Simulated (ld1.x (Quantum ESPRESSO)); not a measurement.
# How hard is this astatine (At) TM potential?

- Element: At
- Generator: ld1.x (Quantum ESPRESSO) 7.5
- Type: norm-conserving Troullier–Martins (Kleinman–Bylander form)
- Functional: BLYP
- Relativity: scalar-relativistic
- Frozen core: [Xe] 4f14
- Valence charge: 17
- Reference configuration: 5d10 6s2 6p4 (charge +1)
- Partial waves: 6p (bound): rc 1.80 bohr; 5d (bound): rc 1.85 bohr; 6s (bound): rc 1.35 bohr
- Local potential: the s channel
- Core correction: a·sin(br)/r model core inside 1.10 bohr

The pseudo-atom Hamiltonian at the reference potential is diagonalised in spherical Bessel functions j_l(qr) that vanish at 20 bohr, with q² up to the cutoff. All-electron valence levels (Ry): 6p -1.0524, 5d -3.5522, 6s -2.0384.

Task: How do the lowest levels (Ry) of each channel move with the cutoff, and are there ghosts?

Result:

```
cutoff (Ry)     p #1     p #2     d #1     s #1     f #1  Σ f·Δε (mRy)
          8  -1.0177  -0.2333  -0.9006  -1.7704  -0.0653       27189.9
         21  -1.0326  -0.2361  -2.4204  -1.8645  -0.0654       11745.3
         45  -1.0511  -0.2387  -3.5201  -2.0284  -0.0654         346.3
         80  -1.0522  -0.2387  -3.5519  -2.0322  -0.0654          15.8
        140  -1.0524  -0.2387  -3.5522  -2.0367  -0.0654           3.4
        260  -1.0524  -0.2387  -3.5522  -2.0382  -0.0654           0.2
        400  -1.0524  -0.2387  -3.5522  -2.0383  -0.0654           0.0
```

Result: no extra level below or beside the all-electron valence levels (p, d, s, f tested); 10 mRy is reached at 110 Ry and 1 mRy at 200 Ry.

The calculation behind this took 3.6 s on one thread (processor not recorded).
